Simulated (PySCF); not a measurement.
**Computed structure and properties of Th(NH)2**

System: Th(NH)2 (singlet); start: displaced along the imaginary mode (C2v). Method: PySCF 2.14.0, RKS B3LYP, Th Stuttgart RSC 1997 with ECP60, N def2-SVP, H def2-SVP; non-relativistic Hamiltonian with scalar-relativistic core potentials where named; density fitting; no spin-orbit coupling.

Input of the relaxation:

```python
mol = gto.M(atom='''
Th     0.01910     0.00136     0.00000
N     -0.14031    -0.01002     2.03668
H     -0.24937    -0.01781     3.06156
N     -0.14031    -0.01002    -2.03668
H     -0.24937    -0.01781    -3.06156''',
    basis={'Th': 'Stuttgart RSC 1997', 'N': 'def2-SVP', 'H': 'def2-SVP'},
    ecp={'Th': 'Stuttgart RSC 1997'},
    charge=0, spin=0)
mf = dft.RKS(mol, xc='B3LYP')
mf.grids.atom_grid = (50, 194)  # f atoms: unpruned, at least (60, 302)
mf = mf.density_fit()  # fitting sets: Th AutoAux, N def2-universal-JKFIT, H def2-universal-JKFIT
mf.conv_tol = 1e-08; mf.max_cycle = 55
mf.kernel(dm0)  # dm0: converged density of the start geometry
# quasi-Newton relaxation in Cartesian coordinates to a largest gradient under 0.00045 Eh/bohr, steps kept in the point group
```

Run from Python with OMP_NUM_THREADS=2; the lines above give its settings. Where DIIS fails, smearing, a level shift and second-order steps follow.
It took 100 s on 2 threads of Arm Neoverse V1 (shared host), from the converged density of the start.

Course of the relaxation:

```tsv
step	energy above end (eV)	largest force component within the symmetry (eV/Å)
0	0.7517	0.349
1	0.7343	0.428
2	0.5555	1.012
3	0.3423	1.826
4	0.2962	1.678
5	0.2338	1.210
6	0.1932	0.733
7	0.1561	0.431
11	0.0186	0.489
12	0.0025	0.187
13	0.0019	0.180
14	0.0003	0.093
15	0.0000	0.037
16	0.0000	0.006
```
(The steps between are left out.)

Relaxed geometry (C2v):

```xyz
5

Th    1.0249    0.0732    0.0000
N    -0.0644   -0.0046    1.6768
H    -0.8282   -0.0591    2.3519
N    -0.0644   -0.0046   -1.6768
H    -0.8282   -0.0591   -2.3519
```

```csv
contact,Å
Th1–N2 (NH),2.001
Th1–N4 (NH),2.001
```

On the finer grid (75, 302):

The HOMO is -5.62 eV and the LUMO is -2.31 eV. The dipole about the centre of mass is 4.85 D. The set of Mulliken populations of Th1 outside the core potential is s 4.15, p 12.03, d 12.22, f 0.86 and the D3(BJ) dispersion energy (not in the energies) is -0.215 eV.

```json
{"atom": "Th1", "Mulliken (e)": "0.74", "Löwdin (e)": "-0.19", "spin (e)": "0.00"}
{"atom": "N2", "Mulliken (e)": "-0.47", "Löwdin (e)": "0.01", "spin (e)": "0.00"}
{"atom": "H3", "Mulliken (e)": "0.10", "Löwdin (e)": "0.08", "spin (e)": "0.00"}
{"atom": "N4", "Mulliken (e)": "-0.47", "Löwdin (e)": "0.01", "spin (e)": "0.00"}
{"atom": "H5", "Mulliken (e)": "0.10", "Löwdin (e)": "0.08", "spin (e)": "0.00"}
```

A rough frequency check found all modes real, so this is a minimum.

Rigid scan of NH along the line from its metal:

distance to N2 (Å), energy (eV) and a bar:
```
     1.70      2.074 ############
     1.80      0.801 #####
     1.90      0.175 #
     2.00      0.000 
     2.10      0.136 #
     2.20      0.480 ###
     2.40      1.503 #########
     2.70      3.214 ###################
     3.10      4.998 ##############################
```

One start shape was tried, so this needn't be the lowest isomer.
